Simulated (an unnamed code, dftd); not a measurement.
System: C₂H₄F₂O, charge 0, singlet. C2H4F2O (2,2-difluoroethanol, SMILES OCC(F)F).
B3LYP-D3(BJ)/def2-TZVP minimum from the unnamed code:
```
C
H 1 1.0952
H 1 1.0958 2 108.97
O 1 1.4154 2 112.55 3 -124.83
H 4 0.9617 1 109.19 2 51.42
C 1 1.5113 2 108.02 3 116.96
F 6 1.3634 1 110.68 2 50.24
F 6 1.3692 7 107.36 1 118.66
H 6 1.0919 7 108.02 8 117.04
```

Wanted: enthalpy of formation at 298 K (by atomisation, with harmonic B3LYP-D3(BJ) thermal terms and the atoms' measured values of the G2/97 table; no spin-orbit terms), in kcal/mol. Radicals and triplets start from unrestricted determinants; spin-orbit coupling is neglected. Cores are frozen in correlated methods. Rows without X2C or -DK are non-relativistic. CBS(X,Y): correlation extrapolated as X^-3, Hartree-Fock from the larger set. A bracket is a step between two methods taken in the basis named. The functionals are non-relativistic, so their misses hold any scalar relativity. 'core' is core correlation in cc-pwCVTZ, 'X2C' scalar relativity in cc-pVTZ-DK, both at CCSD(T). For partners of very few electrons the exact lower level stands in for a higher one.

| level | program | enthalpy of formation at 298 K (kcal/mol) | difference against the last row |
|---|---|---|---|
| HF/cc-pVTZ | unnamed code | 98.0 | 253.3 |
| r2SCAN-D3(BJ)/def2-TZVPD | unnamed code + dftd3 | -154.1 | 1.2 |
| r2SCAN-D4/def2-TZVPD | unnamed code + dftd4 | -154.1 | 1.2 |
| PBE0-D4/def2-TZVPD | unnamed code + dftd4 | -153.7 | 1.6 |
| CAM-B3LYP-D4/def2-TZVPD | unnamed code + dftd4 | -156.8 | -1.5 |
| CAM-B3LYP/def2-TZVPD | unnamed code | -154.6 | 0.7 |
| CCSD/CBS(cc-pVTZ,cc-pVQZ) | unnamed code | -136.5 | 18.8 |
| CCSDT(Q)/cc-pVDZ | unnamed code | -82.5 | 72.8 |
| CCSD(T)/CBS(cc-pVTZ,cc-pVQZ) + [CCSDT(Q) - CCSD(T)]/cc-pVDZ + core + X2C | unnamed code | -155.3 | 0.0 |
